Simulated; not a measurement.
Values are calculated unless marked as measured or tabulated.
Problem. The actinium ion Ac+, configuration [Rn] 7s2. Code: a radial shooting solver on a logarithmic mesh with Libxc functionals. Model: Dirac Kohn-Sham, BLYP, spin-unpolarised, spherical densities, finite nucleus; Fermi nuclear charge, rms radius 5.6697 fm. Some entries of the table are withheld. Estimate them.

orbital  occ.  eigenvalue (Ry)  <r> (bohr)  <1/r> (bohr^-1)
1s1/2       2        -7847.657     0.01434            115.6
2s1/2       2        -1447.762     0.05946            29.03
2p1/2       2        -1395.727     0.04832            29.00
2p3/2       4        -1156.835     0.05814            21.93
3s1/2       2        -361.3157      0.1547            10.60
3p1/2       2        -337.4191      0.1455            10.51
3p3/2       4        -282.8751      0.1632            8.649
3d3/2       4        -244.1175      0.1410              (1)
3d5/2       6        -232.8618      0.1463              (2)
4s1/2       2        -90.10290      0.3376            4.534
4p1/2       2        -79.40164      0.3365            4.427
4p3/2       4        -65.42811      0.3724            3.784
4d3/2       4        -48.12836      0.3710            3.600
4d5/2       6        -45.53758      0.3820            3.464
4f5/2       6        -22.86532      0.3761            3.180
4f7/2       8        -22.21286      0.3817            3.129
5s1/2       2        -19.70321      0.7150            1.981
5p1/2       2        -15.66674      0.7478            1.869
5p3/2       4        -12.52808      0.8281            1.634
5d3/2       4         -6.62723      0.9451            1.402
5d5/2       6         -6.17324      0.9748            1.353
6s1/2       2         -3.46357       1.599           0.8271
6p1/2       2         -2.33830       1.799           0.7279
6p3/2       4         -1.83584       2.029           0.6341
7s1/2       2         -0.67081       3.946              (3)

Solution. 
(1) 3d3/2 <1/r> (bohr^-1): 8.552
(2) 3d5/2 <1/r> (bohr^-1): 8.164
(3) 7s1/2 <1/r> (bohr^-1): 0.3196

Timing: the calculation behind this took 0.14 s of wall time on one thread (processor not recorded).
